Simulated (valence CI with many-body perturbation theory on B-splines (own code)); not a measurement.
Hs³⁺: electric-dipole lines

Level of theory: relativistic CI+MBPT: five valence electrons over a frozen Dirac-Fock core [Rn] 5f14, a basis of 7 s, 7 p, 8 d, 6 f, 4 g, 1 h functions for each j, with the one-electron correlation potential Σ1, the two-electron term Σ2, the three-electron term Σ3, Breit, model QED; selected CI, second order for the rest, scaled by the run's own slope (own B-spline code, finite nucleus).

No measured levels were compared; by estimate terms of the open shell hold to 2 to 4 % of their energy, and close levels can change places; different configurations can be misplaced against each other by 1,000 to 8,000 cm⁻¹. Among the levels kept, up to 2500 cm⁻¹ of a level comes from second order outside the variational space, and about a tenth of that is noise between levels of different J, which matters for small intervals.

Lines 1 to 50 of 581 in falling wavelength, among levels below 125075 cm⁻¹, chosen from the strongest by gf and those to the six lowest levels. Wavelengths and rates use the calculated energies, so an error of 2000 cm⁻¹ moves a line at 2431 Å by 4.9 % and its rate by three times that or more. Electric multipoles are in the length gauge, E1 and E2 with the static RPA response of the core. Weak lines are less certain than strong ones. Lines between different terms over intervals too small for the method are left out, as are lines whose strength nearly cancels. Where a level lies close to another of its J and parity, the split of strength between their lines is uncertain. The highest levels of a list are the least certain.

Levels are named by their leading jj configuration (3d3/2^4 stands for four electrons in 3d with j = 3/2), which in mixed levels can hold well under half, so a name can repeat and another be missing. Letters in brackets count levels of one name in rising energy.

```tsv
λ vac (Å)	Upper	Lower	A (s⁻¹)	log gf	Branch %
2431	(6d3/2^4 7p1/2) J=1/2	(6d3/2^3 6d5/2^2) J=3/2 [a]	7.94e+06	-1.85	3.1
2342	(6d3/2^3 6d5/2 7p1/2) J=7/2 [a]	(6d3/2^3 6d5/2 7s) J=5/2 [b]	1.79e+07	-0.93	6.0
2090	(6d3/2^3 6d5/2 7p1/2) J=7/2 [b]	(6d3/2^2 6d5/2^2 7s) J=9/2 [b]	1.33e+07	-1.16	1.4
2078	(6d3/2^2 6d5/2^2 7p1/2) J=7/2 [a]	(6d3/2^2 6d5/2^2 7s) J=5/2 [d]	1.51e+07	-1.11	3.1
2058	(6d3/2^2 6d5/2^2 7p1/2) J=11/2 [a]	(6d3/2^2 6d5/2^2 7s) J=9/2 [e]	1.50e+07	-0.94	3.7
2004	(6d3/2 6d5/2^3 7p1/2) J=7/2 [b]	(6d3/2 6d5/2^3 7s) J=5/2 [b]	1.61e+07	-1.11	2.0
1979	(6d3/2 6d5/2^3 7p1/2) J=9/2 [a]	(6d3/2 6d5/2^3 7s) J=7/2 [b]	2.10e+07	-0.91	2.2
1975	(6d3/2^2 6d5/2^2 7p1/2) J=5/2 [b]	(6d3/2^2 6d5/2^2 7s) J=3/2 [a]	1.96e+07	-1.16	4.0
1937	(6d3/2^2 6d5/2^2 7p1/2) J=9/2 [a]	(6d3/2^2 6d5/2^2 7s) J=7/2 [b]	1.89e+07	-0.97	3.3
1937	(6d3/2^2 6d5/2^2 7p1/2) J=11/2 [a]	(6d3/2^2 6d5/2^2 7s) J=9/2 [d]	1.32e+07	-1.05	3.2
1906	(6d3/2 6d5/2^3 7p1/2) J=9/2 [b]	(6d3/2 6d5/2^3 7s) J=7/2 [c]	1.86e+07	-0.99	1.1
1886	(6d3/2^2 6d5/2^2 7p1/2) J=5/2 [c]	(6d3/2^2 6d5/2^2 7s) J=5/2 [d]	2.98e+07	-1.02	3.6
1855	(6d3/2 6d5/2^3 7p1/2) J=9/2 [b]	(6d3/2^2 6d5/2^2 7s) J=7/2 [g]	1.51e+07	-1.11	0.9
1831	(6d3/2^2 6d5/2 7s 7p1/2) J=9/2 [b]	(6d3/2^2 6d5/2^2 7s) J=9/2 [d]	1.49e+07	-1.13	4.7
1815	(6d3/2^2 6d5/2 7s 7p1/2) J=11/2	(6d3/2^2 6d5/2^2 7s) J=9/2 [d]	2.24e+07	-0.88	5.2
1809	(6d3/2^3 6d5/2 7p1/2) J=5/2 [b]	(6d3/2^2 6d5/2^3) J=5/2 [a]	2.73e+07	-1.10	3.6
1797	(6d3/2^2 6d5/2^2 7p1/2) J=13/2	(6d3/2^2 6d5/2^2 7s) J=11/2 [b]	1.58e+08	0.03	28.7
1789	(6d3/2^2 6d5/2^2 7p1/2) J=7/2 [d]	(6d3/2 6d5/2^3 7s) J=7/2 [a]	1.82e+07	-1.16	1.6
1783	(6d3/2^3 7s 7p1/2) J=3/2 [a]	(6d3/2^3 6d5/2^2) J=3/2 [a]	9.01e+06	-1.76	7.9
1782	(6d3/2^3 7s 7p1/2) J=5/2	(6d3/2^3 7s^2) J=3/2	3.90e+07	-0.95	42.3
1782	(6d3/2^3 6d5/2 7p1/2) J=3/2 [a]	(6d3/2^3 6d5/2^2) J=5/2 [a]	8.24e+06	-1.80	3.5
1771	(6d3/2^3 6d5/2 7p1/2) J=9/2	(6d3/2^3 6d5/2 7s) J=7/2 [b]	9.65e+07	-0.34	30.8
1758	(6d3/2^2 6d5/2^2 7p1/2) J=11/2 [a]	(6d3/2^2 6d5/2^3) J=11/2	2.31e+07	-0.89	5.6
1758	(6d3/2^3 6d5/2 7p1/2) J=3/2 [a]	(6d3/2^3 6d5/2 7s) J=5/2 [a]	1.62e+07	-1.52	6.9
1748	(6d3/2^2 6d5/2^2 7p1/2) J=9/2 [c]	(6d3/2^2 6d5/2^2 7s) J=7/2 [e]	2.38e+07	-0.96	3.2
1741	(6d3/2^2 6d5/2 7s 7p1/2) J=9/2 [b]	(6d3/2^2 6d5/2^2 7s) J=7/2 [b]	1.65e+07	-1.12	5.3
1737	(6d3/2^2 6d5/2^2 7p1/2) J=13/2	(6d3/2^2 6d5/2^3) J=13/2	1.38e+07	-1.06	2.5
1736	(6d3/2^2 6d5/2^2 7p1/2) J=9/2 [a]	(6d3/2^2 6d5/2^2 7s) J=7/2 [a]	1.94e+07	-1.06	3.3
1734	(6d3/2^2 6d5/2^2 7p1/2) J=7/2 [e]	(6d3/2^2 6d5/2^2 7s) J=7/2 [e]	2.44e+07	-1.06	2.8
1732	(6d3/2^3 6d5/2 7p1/2) J=7/2 [a]	(6d3/2^3 6d5/2^2) J=5/2 [b]	2.53e+07	-1.04	8.5
1726	(6d3/2^2 6d5/2^2 7p1/2) J=7/2 [c]	(6d3/2^2 6d5/2^2 7s) J=7/2 [c]	3.87e+07	-0.86	4.6
1723	(6d3/2^2 6d5/2^2 7p1/2) J=11/2 [a]	(6d3/2^2 6d5/2^3) J=9/2 [a]	1.46e+07	-1.11	3.6
1721	(6d3/2^2 6d5/2^2 7p1/2) J=7/2 [c]	(6d3/2^2 6d5/2^2 7s) J=5/2 [d]	2.28e+07	-1.09	2.7
1716	(6d3/2^2 6d5/2^2 7p1/2) J=11/2 [a]	(6d3/2^2 6d5/2^2 7s) J=13/2	2.37e+07	-0.90	5.8
1713	(6d3/2 6d5/2^2 7s 7p1/2) J=11/2	(6d3/2 6d5/2^3 7s) J=13/2	3.32e+07	-0.76	4.7
1710	(6d3/2^2 6d5/2^2 7p1/2) J=7/2 [b]	(6d3/2^2 6d5/2^2 7s) J=7/2 [a]	3.18e+07	-0.95	3.6
1707	(6d3/2^2 6d5/2^2 7p1/2) J=7/2 [a]	(6d3/2^2 6d5/2^3) J=7/2 [b]	3.29e+07	-0.94	6.7
1704	(6d3/2^2 6d5/2^2 7p1/2) J=9/2 [c]	(6d3/2^2 6d5/2^2 7s) J=9/2 [e]	3.12e+07	-0.87	4.2
1701	(6d3/2^3 7s 7p1/2) J=3/2 [a]	(6d3/2^3 6d5/2 7s) J=5/2 [a]	1.11e+07	-1.72	9.6
1694	(6d3/2 6d5/2^3 7p1/2) J=9/2 [b]	(6d3/2^2 6d5/2^3) J=9/2 [c]	3.00e+07	-0.89	1.8
1693	(6d3/2^2 6d5/2 7s 7p1/2) J=9/2 [a]	(6d3/2^2 6d5/2^2 7s) J=11/2 [a]	2.21e+07	-1.02	6.3
1685	(6d3/2 6d5/2^3 7p1/2) J=9/2 [a]	(6d3/2^2 6d5/2^3) J=9/2 [b]	3.82e+07	-0.79	4.0
1680	(6d3/2^4 7p1/2) J=1/2	(6d3/2^4 7s) J=1/2	2.38e+08	-0.70	91.4
1672	(6d3/2^3 6d5/2 7p1/2) J=5/2 [a]	(6d3/2^3 6d5/2 7s) J=7/2 [a]	4.65e+07	-0.93	15.7
1672	(6d3/2^2 6d5/2^2 7p1/2) J=5/2 [b]	(6d3/2^2 6d5/2^3) J=7/2 [a]	2.79e+07	-1.15	5.7
1669	(6d3/2^2 6d5/2^2 7p1/2) J=7/2 [a]	(6d3/2^3 6d5/2^2) J=7/2 [b]	4.45e+07	-0.83	9.1
1666	(6d3/2^2 6d5/2^2 7p1/2) J=11/2 [a]	(6d3/2^2 6d5/2^2 7s) J=9/2 [b]	5.69e+07	-0.55	13.9
1658	(6d3/2^2 6d5/2^2 7p1/2) J=9/2 [a]	(6d3/2^2 6d5/2^3) J=7/2 [b]	5.20e+07	-0.67	8.9
1658	(6d3/2^2 6d5/2 7s 7p1/2) J=11/2	(6d3/2^2 6d5/2^3) J=11/2	2.40e+07	-0.93	5.6
1655	(6d3/2^3 6d5/2 7p1/2) J=5/2 [a]	(6d3/2^3 6d5/2^2) J=3/2 [a]	3.43e+07	-1.07	11.6
```

Q: How does gf follow from A for the line at 2431 Å?

A: gf = 1.4992 × (2J+1)_upper × A / σ², with σ = 41136 cm⁻¹ and 2J+1 = 2: gf = 0.0141.

The run behind this took 15 min of wall time on one thread of Intel Xeon at 2.3 GHz. The host was shared, so the time is rough.
